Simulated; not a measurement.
Relaxed structures of CH3BOSi, closed shell (PBE0-D4/def2-TZVP; forces vanish, vibrations not checked; lower isomers may exist, and structures with a doubtful reference or unclear bonds are left out; Å). Computed with an electronic-structure code (basis: def2-TZVPP); correlated methods freeze the cores.

**Question.** Rank them by CCSD(T) energy, lowest first, and give each one's height above the lowest. Links in brackets join atoms within 1.22 times the sum of their covalent radii (1.1 for two metals). (To be estimated.)
A.
CH₃BOSi ([OH][C]1[BH][SiH]1)
```
7
angstrom
B -0.6697 0.3640 -0.0706
Si 0.3213 0.2107 -1.6505
C 0.6679 -0.3199 -0.0274
O 1.3925 -0.8954 0.9314
H 0.9867 0.1678 -2.9851
H -1.6084 0.6962 0.5728
H 2.2151 -1.2283 0.5580
```
B.
CH₃BOSi ([BH][CH][Si][OH])
```
7
angstrom
B 1.7489 -0.6818 0.4435
Si -0.2688 0.3506 -1.0803
C 0.4459 -0.2757 0.5326
O -1.7881 0.7061 -0.4906
H -2.3790 1.0623 -1.1586
H -0.2579 -0.2447 1.3566
H 2.8611 -0.9944 0.2277
```
C.
CH₃BOSi ([OH][C]12[H][BH]1[Si]2)
```
7
angstrom
B -1.0670 0.4364 -0.3547
Si 0.2062 0.3671 -1.7851
C 0.3600 -0.1009 -0.0707
O 1.1876 -0.6050 0.8841
H -2.1371 0.6744 0.1090
H -0.5821 0.0055 0.7625
H 2.0324 -0.7775 0.4549
```
D.
CH₃BOSi ([BH][C][SiH][OH])
```
7
angstrom
B -1.5717 0.8074 -1.1874
Si 0.3576 -0.3213 0.8281
C -0.6540 0.2991 -0.3455
O 1.9035 -0.7802 0.6375
H -2.3662 1.2511 -1.9305
H 0.0720 -0.5785 2.2487
H 2.2588 -0.6777 -0.2508
```

**Answer.** By the calculation: B (0.00 kcal/mol), D (2.60 kcal/mol), A (36.96 kcal/mol), C (53.01 kcal/mol). Heights count from the lowest.

No T1 diagnostic of these runs exceeds 0.019.

For scale, one of the runs: CCSD(T)/def2-TZVPP, 177 basis functions, launched by `dft run in.yaml --threads 2 --pin off --events-out ev --progress --plain --max-ram 4352MiB`. The run took 30 s on 2 CPU threads of an Arm Neoverse V1 (shared host), with 1.6 GiB of host memory at its peak.
